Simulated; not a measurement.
Results of a calculation; reference values are marked as such.
Coulomb parameter of the 6d shell of the bohrium ion Bh3+ in the model configuration [Rn] 5f14 6d3 7p1, as a second difference U = [E(n + 1) + E(n - 1) - 2 E(n)] / (1)^2 with all orbitals relaxed. "Bare": the charge of the atom changes with n. "Screened": the 7p shell takes up the change at fixed total charge, which measures U(6d,6d) + U(7p,7p) - 2 U(6d,7p). Level of theory: Dirac Kohn-Sham, BLYP, spin-unpolarised, spherical densities, finite nucleus; open shells are shared between the two j in proportion to 2j + 1; Fermi nuclear charge, rms radius 5.97 fm (estimated from 0.836 A^(1/3) + 0.57 fm) (a radial shooting solver on a logarithmic mesh with Libxc functionals). Estimate both.

Answer. U(bare) = 11.048 eV, U(screened by 7p) = 1.399 eV.

Time and hardware: 5 timed runs behind this needed 0.16 to 0.17 s of wall time each (median 0.17 s), on one thread (processor not recorded).
